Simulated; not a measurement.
Results of a calculation; reference values are marked as such.
B IV, 2 electrons, occupied as 1s1 2p1 (not the ground configuration). Level of theory: scalar-relativistic Kohn-Sham, BLYP, spin-polarised, spherical densities, point nucleus; open shells are filled with parallel spins first (a radial shooting solver on a logarithmic mesh with Libxc functionals).

Radial electron density D(r) = 4 pi r^2 rho(r):

r (bohr),D(r) (e/bohr)
0.0197,0.1595
0.02169,0.1894
0.02387,0.2244
0.02628,0.2654
0.02892,0.3130
0.03184,0.3683
0.03505,0.4320
0.03858,0.5050
0.04246,0.5884
0.04674,0.6827
0.05145,0.7888
0.05664,0.9071
0.06234,1.038
0.06862,1.180
0.07554,1.334
0.08315,1.497
0.09153,1.667
0.1007,1.842
0.1109,2.016
0.1221,2.184
0.1344,2.341
0.1479,2.480
0.1628,2.592
0.1792,2.671
0.1973,2.712
0.2189,2.705
0.241,2.649
0.2652,2.547
0.292,2.402
0.3214,2.222
0.3538,2.017
0.3894,1.801
0.4286,1.588
0.4718,1.391
0.5194,1.222
0.5717,1.088
0.6293,0.9915
0.6927,0.9280
0.7625,0.8900
0.8394,0.8664
0.9239,0.8447
1.017,0.8137
1.119,0.7655
1.232,0.6965
1.356,0.6082
1.493,0.5063
1.644,0.3994
1.809,0.2969
1.991,0.2067
2.192,0.1340
2.413,0.08026
2.656,0.04412
2.924,0.02207
3.218,0.009955
3.543,0.004008
3.9,0.001424
4.293,0.0004414

D(r) has 1 maximum, at r = 0.205 bohr.

Cost: the run behind this needed 0.03 s of wall time on one thread (processor not recorded).
